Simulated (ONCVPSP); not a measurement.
**Building the ONCV potential for uranium (revPBE, scalar-relativistic).**

The input file (ONCVPSP 4.0.1):

```
# ATOM AND REFERENCE CONFIGURATION
# atsym  z   nc   nv     iexc    psfile
  U 92.00   13    5  -102130      upf
#
#   n    l    f
    1    0    2.00
    2    0    2.00
    2    1    6.00
    3    0    2.00
    3    1    6.00
    3    2   10.00
    4    0    2.00
    4    1    6.00
    4    2   10.00
    4    3   14.00
    5    0    2.00
    5    1    6.00
    5    2   10.00
    5    3    2.00
    6    0    2.00
    6    1    6.00
    6    2    2.00
    7    0    2.00
#
# PSEUDOPOTENTIAL AND OPTIMIZATION
# lmax
    3
#
#   l,   rc,      ep,       ncon, nbas, qcut
    0    2.15    0.00    4    8    5.80
    1    1.95    0.00    3    7    5.10
    2    3.95    0.00    4    9    3.60
    3    1.85    0.00    3    8   10.20
#
# LOCAL POTENTIAL
# lloc, lpopt,  rc(5),   dvloc0
    3    5    1.85    0.00
#
# VANDERBILT-KLEINMAN-BYLANDER PROJECTORs
# l, nproj, debl
    0    2    0.30
    1    2    3.30
    2    1    2.90
    3    0    1.60
#
# MODEL CORE CHARGE
# icmod, fcfact, rcfact
    3    4.50    1.00
#
# LOG DERIVATIVE ANALYSIS
# epsh1, epsh2, depsh
   -3.00    5.00    0.02
#
# OUTPUT GRID
# rlmax, drl
    6.00    0.01
#
# TEST CONFIGURATIONS
# ncnf
    4
# nvcnf
#   n    l    f
    5
    5    3    3.00
    6    0    2.00
    6    1    6.00
    6    2    1.00
    7    0    2.00
#
    5
    5    3    3.00
    6    0    2.00
    6    1    6.00
    6    2    1.00
    7    0    1.00
#
    5
    5    3    3.00
    6    0    2.00
    6    1    6.00
    6    2    1.00
    7    0    0.00
#
    6
    5    3    3.00
    6    0    2.00
    6    1    6.00
    6    2    1.00
    7    0    0.00
    7    1    1.00
#
```

Command:

```bash
oncvpsp.x < U.dat > U.out
```

The program printed (shortened: citation, most of the input echo, consistency checks and plot data are left out):

```
ONCVPSP  (Optimized Norm-Conservinng Vanderbilt PSeudopotential)
scalar-relativistic version 4.0.1

#   n    l    f        energy (Ha)
    1    0    2.00    -4.2672434E+03
    2    0    2.00    -7.9799935E+02
    2    1    6.00    -6.6246694E+02
    3    0    2.00    -2.0161615E+02
    3    1    6.00    -1.6401445E+02
    3    2   10.00    -1.3152754E+02
    4    0    2.00    -5.1511835E+01
    4    1    6.00    -3.9236128E+01
    4    2   10.00    -2.6922957E+01
    4    3   14.00    -1.3873133E+01
    5    0    2.00    -1.1572652E+01
    5    1    6.00    -7.7809789E+00
    5    2   10.00    -3.7935062E+00
    5    3    2.00    -2.3196593E-01
    6    0    2.00    -1.8590233E+00
    6    1    6.00    -9.2881951E-01
    6    2    2.00    -1.1251461E-01
    7    0    2.00    -1.6682510E-01

Reference configufation results
  iterations    21
  all-electron total energy (Ha)   -2.79795080D+04

Begin loop to  construct optimized pseudo wave functions
and semi-local pseudopoentials for all angular momenta

Calculating optimized projector #   1

 for l=   0

    Fraction of norm inside rc  0.924767
    Optimizing pswf for qcut=   5.81 a_B^-1,  ecut=  16.86 Ha
    Residual kinetic energy error=  2.93D-06 Ha

    Energy error per electron        Cutoff
         Ha          eV             Ha
         0.01000     0.27211        9.56
         0.00100     0.02721       12.23
         0.00010     0.00272       14.16
         0.00001     0.00027       16.36

Calculating optimized projector #   2

 for l=   0

    Fraction of norm inside rc  0.061972
    Optimizing pswf for qcut=   5.81 a_B^-1,  ecut=  16.86 Ha
    Residual kinetic energy error=  2.80D-06 Ha

    Energy error per electron        Cutoff
         Ha          eV             Ha
         0.01000     0.27211        8.10
         0.00100     0.02721       11.29
         0.00010     0.00272       13.77
         0.00001     0.00027       16.07

   Wellstate for l =  1  n =  8
     eigenvalue =   2.3712
     asymptotic potential =   2.8712
     half-point radius =  3.4878

Calculating optimized projector #   1

 for l=   1

    Fraction of norm inside rc  0.655397
    Optimizing pswf for qcut=   5.11 a_B^-1,  ecut=  13.04 Ha
    Residual kinetic energy error=  2.11D-04 Ha

    Energy error per electron        Cutoff
         Ha          eV             Ha
         0.01000     0.27211        8.13
         0.00100     0.02721       11.12
         0.00010     0.00272       20.09
         0.00001     0.00027       58.06

Calculating optimized projector #   2

 for l=   1

    Fraction of norm inside rc  0.105379
    Optimizing pswf for qcut=   5.11 a_B^-1,  ecut=  13.04 Ha
    Residual kinetic energy error=  1.10D-03 Ha

    Energy error per electron        Cutoff
         Ha          eV             Ha
         0.01000     0.27211       10.16
         0.00100     0.02721       13.52
         0.00010     0.00272       36.34
         0.00001     0.00027       57.81

Calculating optimized projector #   1

 for l=   2

    Fraction of norm inside rc  0.806217
    Optimizing pswf for qcut=   3.60 a_B^-1,  ecut=   6.47 Ha
    Residual kinetic energy error=  1.42D-06 Ha

    Energy error per electron        Cutoff
         Ha          eV             Ha
         0.01000     0.27211        3.27
         0.00100     0.02721        4.39
         0.00010     0.00272        5.13
         0.00001     0.00027        5.86

Calculating optimized projector #   1

 for l=   3

    Fraction of norm inside rc  0.804374
    Optimizing pswf for qcut=  10.19 a_B^-1,  ecut=  51.96 Ha
    Residual kinetic energy error=  5.49D-08 Ha

    Energy error per electron        Cutoff
         Ha          eV             Ha
         0.01000     0.27211       30.53
         0.00100     0.02721       36.49
         0.00010     0.00272       41.24
         0.00001     0.00027       45.16

Construct Vanderbilt / Kleinmman-Bylander projectors

B matrix Hermiticity error, ll=   0
   1   2    1.7627E-04

  Orthonormal projector coefficients  2.0367E+01  4.4187E+00

B matrix Hermiticity error, ll=   1
   1   2   -4.3182E-04

  Orthonormal projector coefficients  1.1922E+01  2.0170E+00

Model core correction analysis
  based on d2Exc/dn_idn_j

d2excae - all-electron derivatives

   -1.632844D-02   -1.708203D-02   -1.316003D-02   -5.257300D-03
   -2.339003D-03
   -1.708169D-02   -2.446018D-02   -1.934428D-02   -5.402057D-03
   -1.395827D-03
   -1.315971D-02   -1.934427D-02   -2.103648D-02   -1.044736D-02
   -2.759990D-03
   -5.257061D-03   -5.401976D-03   -1.044728D-02   -1.648938D-02
   -1.492662D-02
   -2.338628D-03   -1.395665D-03   -2.759359D-03   -1.492400D-02
   -2.247202D-02

d2excps - pseudofunction derivatives with no core correction

   -3.678373D-02   -3.145695D-02   -2.012601D-02   -6.230693D-03
   -3.839810D-03
   -3.145808D-02   -3.121532D-02   -2.252726D-02   -6.168280D-03
   -2.172180D-03
   -2.012699D-02   -2.252773D-02   -2.189519D-02   -1.051476D-02
   -3.145905D-03
   -6.230618D-03   -6.168283D-03   -1.051459D-02   -1.677349D-02
   -1.518315D-02
   -3.839752D-03   -2.172123D-03   -3.145243D-03   -1.518058D-02
   -2.253883D-02

rms 2nd derivative error    6.339544E-03

rmatch, rhocmatch    1.2292    4.6485

Teter function model core charge with specified parameters

d2excps - pseudofunction derivatives with core correction

   -2.945497D-02   -2.659809D-02   -1.810832D-02   -5.999876D-03
   -3.294184D-03
   -2.659840D-02   -2.837151D-02   -2.155955D-02   -6.106872D-03
   -1.804422D-03
   -1.810870D-02   -2.155991D-02   -2.175397D-02   -1.056738D-02
   -2.983027D-03
   -5.999726D-03   -6.106890D-03   -1.056725D-02   -1.680210D-02
   -1.516109D-02
   -3.293966D-03   -1.804329D-03   -2.982367D-03   -1.515852D-02
   -2.249921D-02

rms 2nd derivative error    4.159948E-03

Pseudoatom total energy  -51.035118

Diagnostic tests using Vanderbilt-Kleinman-Bylander pseudopotentials
  1 or more projectors used as specified by nproj input data

   l    rcore       rmatch      e in        delta e   norm test  slope test

   0   2.1569031   2.2223913  -1.8590233   0.0000084   1.0000624   1.0000635
   0   2.1569031   2.2223913  -0.1668251   0.0000031   1.0000485   1.0000368

   1   1.9600310   2.0195418  -0.9288195   0.0000419   1.0000733   1.0001648
   1   1.9600310   2.0195418   2.3711805   0.0000691   1.0014039   1.0014039

   2   3.9703122   4.0908595  -0.1125146  -0.0000002   0.9999993   1.0000017

   3   1.8572959   1.9136875  -0.2319659  -0.0000015   0.9999984   0.9999976

 Testing for bound ghosts
   n   l    E NL Schr. Eq   E Basis Diag.   E Cutoff

       0                       -3.648754     56.82  WARNING - GHOST(-)
   1   0       -1.859015       -1.859009     56.82
   2   0       -0.166822       -0.139578     56.82

   2   1       -0.928778       -0.928730     57.87

   3   2       -0.112515       -0.112395     21.89

 Testing for highly-localized positive-energy ghosts
       l    <radius>/rc     E Basis Diag.   E Cutoff

       0        0.301287       18.049936     56.82  WARNING - GHOST(+)

       1        0.263850        2.669761     57.87  WARNING - GHOST(+)

       2        0.849813        0.591138     21.89  WARNING - GHOST(+)

Test configuration 0

   n   l     f        eae           eps        diff
   1   0  2.0000-4267.24342576
   2   0  2.0000 -797.99934584
   2   1  6.0000 -662.46693764
   3   0  2.0000 -201.61615003
   3   1  6.0000 -164.01444529
   3   2 10.0000 -131.52753752
   4   0  2.0000  -51.51183509
   4   1  6.0000  -39.23612789
   4   2 10.0000  -26.92295728
   4   3 14.0000  -13.87313341
   5   0  2.0000  -11.57265182
   5   1  6.0000   -7.78097890
   5   2 10.0000   -3.79350616
   5   3  2.0000   -0.23196593   -0.23196744   -1.51D-06
   6   0  2.0000   -1.85902335   -1.85901493    8.41D-06
   6   1  6.0000   -0.92881951   -0.92877766    4.19D-05
   6   2  2.0000   -0.11251461   -0.11251478   -1.70D-07
   7   0  2.0000   -0.16682510   -0.16682199    3.12D-06

    Total energies and differences
      AE_ref= -2.79795080D+04  AE_tst= -2.79795080D+04  dif=  0.00D+00
      PS_ref= -5.10351180D+01  PS_tst= -5.10351180D+01  dif= -7.11D-14
      PSP excitation error=  7.11D-14

Test configuration 1

   n   l     f        eae           eps        diff
   1   0  2.0000-4267.08778419
   2   0  2.0000 -797.83498355
   2   1  6.0000 -662.30330239
   3   0  2.0000 -201.43939274
   3   1  6.0000 -163.83773364
   3   2 10.0000 -131.35151303
   4   0  2.0000  -51.33731198
   4   1  6.0000  -39.06207968
   4   2 10.0000  -26.74897225
   4   3 14.0000  -13.69782784
   5   0  2.0000  -11.40169610
   5   1  6.0000   -7.61434175
   5   2 10.0000   -3.63681056
   5   3  3.0000   -0.12192473   -0.11966434    2.26D-03
   6   0  2.0000   -1.75764233   -1.75241796    5.22D-03
   6   1  6.0000   -0.85328783   -0.85142789    1.86D-03
   6   2  1.0000   -0.08384817   -0.08532939   -1.48D-03
   7   0  2.0000   -0.15363781   -0.15316315    4.75D-04

    Total energies and differences
      AE_ref= -2.79795080D+04  AE_tst= -2.79795877D+04  dif= -7.97D-02
      PS_ref= -5.10351180D+01  PS_tst= -5.11111395D+01  dif= -7.60D-02
      PSP excitation error= -3.72D-03

Test configuration 2

   n   l     f        eae           eps        diff
   1   0  2.0000-4267.31052844
   2   0  2.0000 -798.05674354
   2   1  6.0000 -662.52508261
   3   0  2.0000 -201.66077788
   3   1  6.0000 -164.05912078
   3   2 10.0000 -131.57288110
   4   0  2.0000  -51.55878895
   4   1  6.0000  -39.28355653
   4   2 10.0000  -26.97042882
   4   3 14.0000  -13.91924464
   5   0  2.0000  -11.62309669
   5   1  6.0000   -7.83577654
   5   2 10.0000   -3.85827071
   5   3  3.0000   -0.34291391   -0.34101351    1.90D-03
   6   0  2.0000   -1.98014948   -1.97522544    4.92D-03
   6   1  6.0000   -1.07585584   -1.07401012    1.85D-03
   6   2  1.0000   -0.28660140   -0.28818010   -1.58D-03
   7   0  1.0000   -0.33739492   -0.33680455    5.90D-04

    Total energies and differences
      AE_ref= -2.79795080D+04  AE_tst= -2.79793442D+04  dif=  1.64D-01
      PS_ref= -5.10351180D+01  PS_tst= -5.08679627D+01  dif=  1.67D-01
      PSP excitation error= -3.33D-03

Test configuration 3

   n   l     f        eae           eps        diff
   1   0  2.0000-4267.56985352
   2   0  2.0000 -798.31475888
   2   1  6.0000 -662.78312107
   3   0  2.0000 -201.91817015
   3   1  6.0000 -164.31651202
   3   2 10.0000 -131.83026573
   4   0  2.0000  -51.81624255
   4   1  6.0000  -39.54099986
   4   2 10.0000  -27.22783953
   4   3 14.0000  -14.17659247
   5   0  2.0000  -11.88026263
   5   1  6.0000   -8.09293395
   5   2 10.0000   -4.11538964
   5   3  3.0000   -0.59805708   -0.59661892    1.44D-03
   6   0  2.0000   -2.23784692   -2.23330386    4.54D-03
   6   1  6.0000   -1.33154531   -1.32971923    1.83D-03
   6   2  1.0000   -0.51761455   -0.51900329   -1.39D-03

    Total energies and differences
      AE_ref= -2.79795080D+04  AE_tst= -2.79789064D+04  dif=  6.02D-01
      PS_ref= -5.10351180D+01  PS_tst= -5.04305540D+01  dif=  6.05D-01
      PSP excitation error= -2.93D-03

Test configuration 4

   n   l     f        eae           eps        diff
   1   0  2.0000-4267.36042799
   2   0  2.0000 -798.10617950
   2   1  6.0000 -662.57449507
   3   0  2.0000 -201.71005708
   3   1  6.0000 -164.10839674
   3   2 10.0000 -131.62215652
   4   0  2.0000  -51.60819147
   4   1  6.0000  -39.33295758
   4   2 10.0000  -27.01981883
   4   3 14.0000  -13.96860866
   5   0  2.0000  -11.67249586
   5   1  6.0000   -7.88516962
   5   2 10.0000   -3.90767821
   5   3  3.0000   -0.39154059   -0.38981659    1.72D-03
   6   0  2.0000   -2.03059264   -2.02576830    4.82D-03
   6   1  6.0000   -1.12499827   -1.12303283    1.97D-03
   6   2  1.0000   -0.32349992   -0.32482545   -1.33D-03
   7   1  1.0000   -0.21949853   -0.21936743    1.31D-04

    Total energies and differences
      AE_ref= -2.79795080D+04  AE_tst= -2.79791988D+04  dif=  3.09D-01
      PS_ref= -5.10351180D+01  PS_tst= -5.07229977D+01  dif=  3.12D-01
      PSP excitation error= -2.88D-03
```

Note: ghosts flagged at negative energy: s at -99.3 eV; GHOST(+) flagged for d at 16.1 eV, p at 72.6 eV, s at 491.2 eV. A true bound ghost makes a file unfit for plane-wave use.

The run took about 5.2 s on one core of a shared server CPU.
